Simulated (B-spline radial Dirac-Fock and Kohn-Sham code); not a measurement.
Method: Dirac-Fock densities. Computed with an atomic code on a B-spline grid.

**Question.** This computed X-ray form factor belongs to an atom or ion in its tabulated ground configuration. Which?

| sin θ/λ (Å⁻¹) | f₀ |
| --- | --- |
| 0.25 | 62.259 |
| 0.3 | 61.121 |
| 0.45 | 56.853 |
| 0.5 | 55.220 |
| 0.7 | 48.219 |
| 1 | 38.097 |
| 1.8 | 21.043 |
| 3.5 | 11.105 |
| 5 | 6.896 |

**Answer.** Cm³¹⁺, with 65 electrons in [Kr] 4d10 4f14 5s2 5p3. f₀ tends to the number of electrons as s goes to zero, which the first rows give only roughly, and the rate of fall reflects the nuclear charge, 96.

**Question.** This computed X-ray form factor belongs to an atom or ion in its tabulated ground configuration. Which?

```
sin θ/λ (Å⁻¹)     f₀
          0.1  6.999
         0.15  6.998
          0.3  6.992
         0.35  6.989
          0.5  6.977
          1.6  6.773
          1.8  6.715
            4  5.753
            5  5.203
```

**Answer.** Rf⁹⁷⁺, with 7 electrons in [He] 2s2 2p3. f₀ tends to the number of electrons as s goes to zero, which the first rows give only roughly, and the rate of fall reflects the nuclear charge, 104.

**Question.** This computed X-ray form factor belongs to an atom or ion in its tabulated ground configuration. Which?

```
sin θ/λ (Å⁻¹)      f₀
         0.05  35.969
         0.15  35.724
         0.25  35.242
         0.45  33.647
          0.7  30.773
            1  26.747
          1.4  21.674
            4   7.006
            5   5.347
```

**Answer.** Bi⁴⁷⁺, with 36 electrons in [Ar] 3d10 4s2 4p6. f₀ tends to the number of electrons as s goes to zero, which the first rows give only roughly, and the rate of fall reflects the nuclear charge, 83.
